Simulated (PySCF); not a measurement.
Highest occupied level (eV) of eight compounds of closed-shell metals: PBE beside B3LYP, computed with PySCF for isolated molecules in the bases named; differences from unrounded values. The eight are the first of their class met in an unordered collection, after screening for sound electronic states; none was chosen by its value. Each molecule has one DFT geometry for both levels.

| molecule | basis | B3LYP | PBE | difference |
|---|---|---|---|---|
| C₂H₆BrNZn, SMILES [Zn]([N](C)C)[Br] | def2-TZVP | -5.90 | -4.87 | 1.03 |
| Al(Cl)2(Me)(NH3) (CH₆AlCl₂N), SMILES N.[CH3][Al]([Cl])[Cl] (of its parts, which are bonded in the computed structure), neutral, multiplicity 1 | def2-TZVP | -7.71 | -6.63 | 1.08 |
| Zn(Br)(SeH) (BrHSeZn), SMILES [SeH][Zn][Br] | def2-TZVPD | -7.14 | -6.26 | 0.88 |
| Al(Cl)(F)(NHMe) (CH4AlClFN), SMILES C[NH][Al]([F])[Cl] | def2-TZVP | -7.04 | -5.92 | 1.13 |
| AlCl₂HSe, SMILES [SeH][Al]([Cl])[Cl] | def2-TZVP | -7.57 | -6.69 | 0.88 |
| Al(Cl)2(OH)(NH3) (AlCl₂H₄NO), SMILES N.[Cl][Al]([Cl])[OH] (of its parts, which are bonded in the computed structure), neutral, multiplicity 1 | def2-TZVP | -7.90 | -6.68 | 1.22 |
| Al(F)(OH)2(OH2) (AlFH₄O₃), SMILES O.[F][Al]([OH])[OH] (of its parts, which are bonded in the computed structure), neutral, multiplicity 1 | def2-TZVP | -8.30 | -6.84 | 1.46 |
| BrH₃SiZn, SMILES [SiH3][Zn][Br] | def2-TZVPD | -7.99 | -7.04 | 0.95 |

PBE lies below B3LYP in 0 and above it in 8 of the eight; the mean signed difference is 1.08 and the largest 1.46 eV.
